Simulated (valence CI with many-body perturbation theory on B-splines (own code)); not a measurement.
# Fm⁶⁹⁺: one-electron terms

Method: valence CI with perturbative core correlation (CI+MBPT): three valence electrons over a frozen Dirac-Fock core [Ar] 3d10, radial functions for each j: 11 s, 11 p, 10 d, 8 f, 5 g, 2 h, with the one-electron correlation potential Σ1 (screened to all orders), the two-electron term Σ2, the three-electron term Σ3, Breit, model QED; selected single and double excitations, second order for the rest, scaled by the run's own slope (own B-spline code, finite nucleus).

The last digits are not significant, and no measured levels were compared; by estimate large intervals hold to a few tenths of a per cent, small ones and those within an open d or f shell to about a per cent.

These are the spectroscopic orbitals of the CI (the correlating ones are not listed), shaped by the core and the other valence electrons. h is the expectation value of the core's Dirac-Fock operator, without the valence repulsion; Σ1 is computed up to l = 3 at one energy for each symmetry, that of its lowest orbital but kept below the first core excitation, so for empty shells it is not the orbital's own correlation shift; Breit and QED include the response of the core.

| Orbital | h (hartree) | Σ1 (cm⁻¹) | Breit (cm⁻¹) | QED (cm⁻¹) | ⟨r⟩ (bohr) |
| --- | --- | --- | --- | --- | --- |
| 4s1/2 | -215.78 | -18028 | 54864 | 41336 | 0.2524 |
| 5s1/2 | -129.92 | -6635 | 24719 | 19308 | 0.4200 |
| 6s1/2 | -86.765 | -3255 | 12969 | 10435 | 0.6312 |
| 7s1/2 | -62.022 | -1866 | 7745 | 6285 | 0.8848 |
| 8s1/2 | -46.528 | -1176 | 4997 | 4075 | 1.181 |
| 9s1/2 | -36.189 | -791 | 3412 | 2791 | 1.520 |
| 4p1/2 | -209.46 | -19936 | 85740 | 7103 | 0.2468 |
| 5p1/2 | -126.82 | -7377 | 39040 | 3331 | 0.4177 |
| 6p1/2 | -85.037 | -3669 | 20581 | 1827 | 0.6311 |
| 7p1/2 | -60.964 | -2118 | 12385 | 1108 | 0.8873 |
| 8p1/2 | -45.835 | -1341 | 8030 | 722 | 1.186 |
| 9p1/2 | -35.711 | -905 | 5502 | 496 | 1.528 |
| 4p3/2 | -190.53 | -14803 | 41371 | 8299 | 0.2731 |
| 5p3/2 | -117.79 | -6049 | 19448 | 3989 | 0.4511 |
| 6p3/2 | -80.031 | -3139 | 12314 | 2226 | 0.6717 |
| 7p3/2 | -57.904 | -1856 | 7522 | 1367 | 0.9352 |
| 8p3/2 | -43.83 | -1193 | 4930 | 899 | 1.242 |
| 9p3/2 | -34.326 | -814 | 3406 | 622 | 1.590 |
| 4d3/2 | -181.59 | -18185 | 37113 | -1152 | 0.2587 |
| 5d3/2 | -113.46 | -7160 | 17676 | -472 | 0.4410 |
| 6d3/2 | -77.611 | -3675 | 9794 | -241 | 0.6657 |
| 7d3/2 | -56.417 | -2163 | 6001 | -140 | 0.9331 |
| 8d3/2 | -42.852 | -1388 | 3942 | -89.3 | 1.243 |
| 4d5/2 | -177.84 | -16271 | 23964 | 613 | 0.2654 |
| 5d5/2 | -111.61 | -6390 | 10923 | 375 | 0.4493 |
| 6d5/2 | -76.561 | -3282 | 6103 | 233 | 0.6755 |
| 7d5/2 | -55.765 | -1934 | 3702 | 151 | 0.9446 |
| 8d5/2 | -42.419 | -1243 | 2418 | 103 | 1.257 |
| 4f5/2 | -168.65 | -17002 | 17480 | -1278 | 0.2357 |
| 5f5/2 | -107.47 | -5642 | 7394 | -607 | 0.4244 |
| 6f5/2 | -74.303 | -2844 | 3858 | -339 | 0.6547 |
| 7f5/2 | -54.39 | -1681 | 2302 | -209 | 0.9276 |
| 4f7/2 | -167.47 | -15557 | 8549 | -440 | 0.2387 |
| 5f7/2 | -106.82 | -5203 | 3702 | -181 | 0.4280 |
| 6f7/2 | -73.919 | -2647 | 2006 | -94.8 | 0.6589 |
| 7f7/2 | -54.147 | -1574 | 1215 | -56.3 | 0.9324 |
| 5g7/2 | -104.53 |  | 1071 | -181 | 0.3837 |
| 6g7/2 | -72.644 |  | 846 | -121 | 0.6164 |
| 7g7/2 | -53.363 |  | 580 | -81.5 | 0.8922 |
| 5g9/2 | -104.23 |  | 203 | 20.4 | 0.3856 |
| 6g9/2 | -72.472 |  | 164 | -2.7 | 0.6185 |
| 7g9/2 | -53.253 |  | 107 | -6.1 | 0.8945 |
| 6h9/2 | -72.214 |  |  |  | 0.5526 |
| 6h11/2 | -72.103 |  |  |  | 0.5541 |

Among the shells of the start configuration 4s2 4p1, Σ1 is largest in size for 4p1/2, where it is 0.043 % of h.

Lowest root of each symmetry, sizes in configuration state functions:

```csv
J,Parity,Roots,Reference,Variational,Second order,Change by selected CI (cm⁻¹),Change by second order (cm⁻¹)
1/2,even,14,82,9949,8768,-4650,0
3/2,even,21,136,16897,12526,-3225,0
5/2,even,23,150,21298,15562,-3940,0
7/2,even,17,122,20295,17779,-4885,-2
9/2,even,10,84,15470,14065,-5366,-3
11/2,even,2,40,7590,15665,-3546,-4
1/2,odd,16,79,11671,9971,-4802,0
3/2,odd,26,131,20628,15024,-4317,0
5/2,odd,27,140,23657,13150,-4221,-1
7/2,odd,22,119,23013,15111,-4268,-1
9/2,odd,14,77,19173,15066,-2627,-1
11/2,odd,6,41,12225,15121,-5598,-2
13/2,odd,2,14,6254,13257,-4782,-3
```

Time and hardware: the calculation behind this needed 2.3 min on one thread of Intel Xeon Platinum 8259CL (Skylake/Cascade Lake). The host was shared, so the time is rough.
